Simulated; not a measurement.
Reaction (formal exchange of groups at the Sb–C bond): `[CH3][SbH][CH3]` + `N=C=C(F)[SiH3]` → `[CH3][SbH][SiH3]` + `CC(F)=C=N`

Calculated with an electronic-structure code (gas phase, PBE0-D4/def2-TZVP geometries, no zero-point term in ΔE). CBS: MP2 limit from def2 TZ/QZ plus the TZ coupled-cluster correction, frozen cores. DFT in def2-TZVPP. B3LYP here is the variant with VWN-RPA as its local correlation; programs differ in this. HSE06 is defined as in plane-wave codes. def2 core potentials past Kr. For Sb outer-core shells are correlated without core-valence functions, which leaves a few kJ/mol of doubt a bond. One conformer a species, not always the lowest.

**Question.** Is it downhill or uphill in electronic energy at CCSD(T)/CBS, and by how much? (Best estimate.)

**Answer.** Computed: Downhill: ΔE = -4.9 kcal/mol.

**Question.** What do these levels give: B97M-V, PBE0-D4, B3LYP-D4, HSE06-D4, r2SCANh, MP2/def2-SVP? (An estimate is asked.)

**Answer.** Computed: B97M-V -5.3, PBE0-D4 -7.6, B3LYP-D4 -5.4, HSE06-D4 -7.6, r2SCANh -6.1, MP2/def2-SVP -8.2 kcal/mol.

**Question.** What do rigid-rotor, harmonic-oscillator terms from PBE0-D4/def2-TZVP frequencies (298.15 K, 1 bar) make of the CCSD(T)/CBS value? (An estimate is asked.)

**Answer.** Computed: ΔZPE = +0.9 kcal/mol, ΔH = -4.0 kcal/mol, ΔS = 0 J/(mol·K), ΔG = -4.0 kcal/mol.

Largest T1 diagnostic among the species: 0.015.

From BLYP to BHLYP (50 % exact exchange), in def2-TZVPP and without D4, ΔE moves by −0.8 kcal/mol. At CCSD(T), def2-SVP lies −4.5 kcal/mol from the extrapolated value and def2-TZVPP +0.1 kcal/mol.

Wall times of runs on species here (9 to 10 atoms): HSE06-D4/def2-TZVPP single point, 2.3 s on 2 threads; B3LYP-D4/def2-TZVPP single point (4 runs), 3.1 to 6 s each on 2 to 4 threads; PBE0-D4/def2-TZVP relaxation (4 runs), 18 s to 2.6 min each on 2 to 4 threads; PBE0-D4/def2-TZVP vibrational analysis (4 runs), 87 s to 2.9 min each on 2 to 4 threads. They ran on Arm Neoverse V1 or Arm Neoverse V2 (where recorded). Some hosts were shared, and the program was a development build.
